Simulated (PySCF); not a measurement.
# EsH: f occupation and spin

Unrestricted PBE0; Es cc-pVDZ-X2C, H cc-pVDZ-DK; spin-free X2C with a Gaussian nucleus (PySCF 2.14). The search starts from ions with several 5f fillings and holds each by maximum overlap.

The lowest solution has 2Ms+1 = 5, about 10.9 5f electrons, near 2.08 Å.

The lowest solution of each spin and filling, followed along the bond (rough minima from three points):

```json
{"2Ms+1": "5", "5f population": "10.95", "⟨S²⟩ at the start": "6.00", "R at minimum (Å)": "2.08", "Te (eV)": "0.00"}
{"2Ms+1": "3", "5f population": "11.03", "⟨S²⟩ at the start": "2.96", "R at minimum (Å)": "2.07", "Te (eV)": "0.11"}
{"2Ms+1": "5", "5f population": "10.19", "⟨S²⟩ at the start": "6.01", "R at minimum (Å)": "1.98", "Te (eV)": "1.83"}
{"2Ms+1": "7", "5f population": "10.07", "⟨S²⟩ at the start": "12.00", "R at minimum (Å)": "1.98", "Te (eV)": "2.78"}
```

Solutions at the starting distance of 1.845 Å, counted from the lowest; the search is not exhaustive:

```csv
2Ms+1,5f population,E (eV),⟨S²⟩,⟨Lz²⟩,μ (D)
5,10.95,0.00,6.00,9.0,-2.40
5,11.02,0.04,6.00,12.3,-2.53
3,11.03,0.10,2.96,12.3,-2.24
3,10.97,0.18,3.01,9.0,-2.30
5,10.19,1.72,6.01,9.0,-1.82
5,10.06,1.74,6.01,10.5,-1.61
5,10.00,1.79,6.01,12.6,-1.73
5,10.96,2.04,6.01,10.0,-0.32
3,11.02,2.11,3.00,13.2,-0.58
3,11.10,2.11,2.92,12.6,-0.97
3,11.01,2.52,3.01,16.6,-3.83
7,10.07,2.67,12.00,13.0,-2.60
```

Partly filled real f orbitals mix terms, so no term symbols are given. A positive dipole means Es(−)H(+).

Spin–orbit coupling is left out, which matters for elements this heavy, above all for dissociation energies. Counting both spins, an empty level lies below a filled one in some of these solutions, because spin and occupation are held. The state is the lowest single determinant that the PBE0 search found; with open d or f shells the true ground state can be another one.

The PySCF run behind this (2 atoms in its input) needed 7.3 min of wall time on 2 threads of Arm Neoverse V1. The host was shared with other jobs.
